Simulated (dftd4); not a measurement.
H$_{2}$Al$_{2}$Br$_{4}$, singlet, geometry from GFN2-xTB (such geometries of metal compounds can be far from the true shape); D4 for pbe (dftd4).

The dftd4 input:
```
$ dftd4 mol.xyz --func pbe --charge 0 --json dftd4.json --noedisp --property

# file mol.xyz
8

Al     1.33883180    -0.00324852     0.00512082
Al    -1.33883180     0.00324852    -0.00512082
H      0.00289370     1.18758897    -0.00317581
Br     2.18407059     0.00019421     2.06268283
Br     2.19975858    -0.01083108    -2.04591538
H     -0.00289370    -1.18758897     0.00317581
Br    -2.19975858     0.01083108     2.04591538
Br    -2.18407059    -0.00019421    -2.06268283
```

Task: Predict the main parts of the log of this dftd4 run.

Result: 
```
                    ____  _____ _____     ____  _  _
      -------------|  _ \|  ___|_   _|---|  _ \| || |------------
     |             | | | | |_    | | ___ | | | | || |_           |
     |             | |_| |  _|   | ||___|| |_| |__   _|          |
     |             |____/|_|     |_|     |____/   |_|            |
     |             ===================================           |
     |            E. Caldeweyher, S. Ehlert & S. Grimme          |
     |          Mulliken Center for Theoretical Chemistry        |
     |                    University of Bonn                     |
      -----------------------------------------------------------

Rational (Becke-Johnson) damping: pbe-D4-ATM
---------------------
  s6         1.0000
  s8         0.9595
  s9         1.0000
  a1         0.3857
  a2         4.8069
 alp        16.0000
--------------------

Atomic data, radii in Ångström:
------------------------------------------------------
   Z          R(cov)      r4/r2   hardness         EN
------------------------------------------------------
  13 Al       1.5067     2.9910     0.2635     1.6100
   1 H        0.4267     1.0622     0.4726     2.2000
  35 Br       1.5200     2.4294     0.4345     2.9600
------------------------------------------------------

Atomic reference systems (in atomic units):
----------------------------------------------------------------------------
   Z        #      CN     q+Z       C6(AA)   #      CN     q+Z       C6(AA)
----------------------------------------------------------------------------
  13 Al     1  0.0000 13.0000     552.5530   2  0.8657 13.0371     439.2396
            3  1.7326 13.0508     252.6789   4  2.6154 13.0529     148.1048
   1 H      1  0.0000  1.0000       7.6362   2  0.8942  1.0000       3.0374
  35 Br     1  0.0000 35.0000     167.8010   2  0.8714 34.8551     184.6349
----------------------------------------------------------------------------

Atomic properties (in atomic units):
----------------------------------------------------------------------------
     #    Z              CN          q      C6(AA)        C8(AA)   alpha(0)
----------------------------------------------------------------------------
     1   13 Al       3.8585     0.2803    140.2654    13443.1675    23.0625
     2   13 Al       3.8585     0.2803    140.2654    13443.1675    23.0625
     3    1 H        1.4071     0.0630      2.1498       25.9876     2.2890
     4   35 Br       0.7936    -0.1717    185.0566    11700.9447    21.9465
     5   35 Br       0.7936    -0.1717    185.0566    11700.9447    21.9465
     6    1 H        1.4071     0.0630      2.1498       25.9876     2.2890
     7   35 Br       0.7936    -0.1717    185.0566    11700.9447    21.9465
     8   35 Br       0.7936    -0.1717    185.0566    11700.9447    21.9465
----------------------------------------------------------------------------

Molecular properties (in atomic units):
----------------------------------------
 molecular C6                6509.6741
 molecular C8              451052.4031
----------------------------------------

Dispersion energy:      -1.3407460832212E-02 Eh

[Info] JSON dump of results written to 'dftd4.json'
```
